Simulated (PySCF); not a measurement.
Si(SH)4 (H4S4Si), SMILES S[Si](S)(S)S. Atoms are numbered in the order given.

```xyz
9

S      1.1279    -1.4411    -1.1149
Si     0.0000     0.0000     0.0000
S     -1.4411    -1.1279     1.1149
S      1.4411     1.1279     1.1149
S     -1.1279     1.4411    -1.1149
H      0.0357    -2.1211    -1.5369
H     -2.1211    -0.0357     1.5369
H      2.1211     0.0357     1.5369
H     -0.0357     2.1211    -1.5369
```
Charge 0, spin multiplicity 1.

Geometry optimised at r2SCAN-D4/def2-SVP. Other conformers were not sampled.

Computed with CAM-B3LYP/def2-TZVP (PySCF).

ESP charges are fitted to the potential on shells at 1.4 to 2.0 van der Waals radii. Atomic charges (e):

```
atom  ESP fit    IAO  Mulliken  meta-Löwdin
----  -------  -----  --------  -----------
S1      -0.24  -0.30     -0.27        -0.29
Si2      0.02   0.80      0.44         0.72
S3      -0.24  -0.30     -0.27        -0.29
S4      -0.24  -0.30     -0.27        -0.29
S5      -0.24  -0.30     -0.27        -0.29
H6       0.24   0.10      0.16         0.11
H7       0.24   0.10      0.16         0.11
H8       0.24   0.10      0.16         0.11
H9       0.24   0.10      0.16         0.11
```

**Question.** Give the Mayer and Wiberg (Löwdin basis) orders of the bonds. (An estimate is asked for; the answer gives what the named calculation found.)

**Answer.** 
```json
[
 {"bond": "S1–Si2", "Mayer": "1.17", "Wiberg": "1.62"},
 {"bond": "Si2–S3", "Mayer": "1.17", "Wiberg": "1.62"},
 {"bond": "Si2–S4", "Mayer": "1.17", "Wiberg": "1.62"},
 {"bond": "Si2–S5", "Mayer": "1.17", "Wiberg": "1.62"},
 {"bond": "S1–H6", "Mayer": "0.94", "Wiberg": "1.01"},
 {"bond": "S3–H7", "Mayer": "0.94", "Wiberg": "1.01"},
 {"bond": "S4–H8", "Mayer": "0.94", "Wiberg": "1.01"},
 {"bond": "S5–H9", "Mayer": "0.94", "Wiberg": "1.01"}
]
```
